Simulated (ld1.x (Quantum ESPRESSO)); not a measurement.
Bk (Z = 97), TM: configuration errors across variants

Bk (Z = 97), norm-conserving Troullier–Martins (Kleinman–Bylander form), made with ld1.x (Quantum ESPRESSO) 7.5 (LDA (PZ), fully relativistic). Core [Xe] 4f14 5d10 6s2, reference 5f8 6p6 6d1 7s2 7p0. Waves: 7s (bound): rc 3.35 bohr; 6d (bound): rc 4.05 bohr; 5f (bound): rc 1.00 bohr; 6p (bound): rc 2.60 bohr. Local part: the p channel. Core correction: none.

Open shells are filled in proportion to 2j + 1 (rel_dist='average').

All-electron excitation energies from the reference (eV): (1) 5f9 6p6 6d0 7s2 7p0 -3.917; (2) 5f9 6p6 6d0 7s1 7p0 2.890; (3) 5f9 6p6 6d0 7s0 7p0 15.351; (4) 5f7 6p6 6d0 7s0 7p0 79.408; (5) 5f9 6p6 6d0.5 7s1.5 7p0 -2.396; (6) 5f9 6p6 6d1 7s0 7p0 5.655.

Tests that are not counted but printed errors over 1 eV. “base”: 5f9 6p6 6d0 7s0 7p2 (solver errors, printed error -1915 eV). “all radii scaled by about 0.79 (s 2.64, p 2.04, d 3.18, f 0.78 bohr)”: 5f9 6p6 6d0.5 7s1.5 7p0 (pseudo-atom not self-consistent, printed error -2084 eV); 5f9 6p6 6d0 7s2 7p0 (pseudo-atom not self-consistent, printed error -2081 eV); 2 more. “all radii scaled by about 0.96 (s 3.22, p 2.50, d 3.90, f 0.96 bohr)”: 5f9 6p6 6d0 7s0 7p2 (solver errors, printed error -1968 eV). “all radii scaled by about 1.03 (s 3.46, p 2.68, d 4.18, f 1.04 bohr)”: 5f9 6p6 6d0.5 7s1.5 7p0 (solver errors, printed error -2085 eV); 5f9 6p6 6d0 7s2 7p0 (solver errors, printed error -2083 eV); 1 more.

4 further variants failed, have other tests or too few solved ones, and are left out.

The file “base” misses its own reference levels by 9.1 eV. The file “all radii scaled by about 0.79 (s 2.64, p 2.04, d 3.18, f 0.78 bohr)” misses its own reference levels by 9.3 eV. The file “all radii scaled by about 0.96 (s 3.22, p 2.50, d 3.90, f 0.96 bohr)” misses its own reference levels by 9.1 eV. The file “all radii scaled by about 1.03 (s 3.46, p 2.68, d 4.18, f 1.04 bohr)” misses its own reference levels by 9.1 eV.

Errors AE − PS in meV (a dash: test not solved or not reliable):

| change | (1) | (2) | (3) | (4) | (5) | (6) | bound ghosts |
| --- | --- | --- | --- | --- | --- | --- | --- |
| base | -98 | -137 | -230 | +395 | -110 | -165 | not determined |
| all radii scaled by about 0.79 (s 2.64, p 2.04, d 3.18, f 0.78 bohr) | – | – | -224 | +144 | – | -191 | not determined |
| all radii scaled by about 0.96 (s 3.22, p 2.50, d 3.90, f 0.96 bohr) | -93 | -133 | -230 | +355 | -110 | -174 | not determined |
| all radii scaled by about 1.03 (s 3.46, p 2.68, d 4.18, f 1.04 bohr) | – | -134 | -220 | +399 | – | -147 | not determined |

(1) Give the same row for: all radii scaled by about 0.88 (s 2.94, p 2.28, d 3.54, f 0.88 bohr).

Results:

(1) -153, -151, -238, +263, -165, -195; bound ghosts: not determined. Not counted: 5f9 6p6 6d0 7s0 7p2 (solver errors, printed error -2079 eV).

Cost: 5 timed runs behind this needed 4.5 to 10 s of wall time each (median 4.7 s), on one thread (processor not recorded).
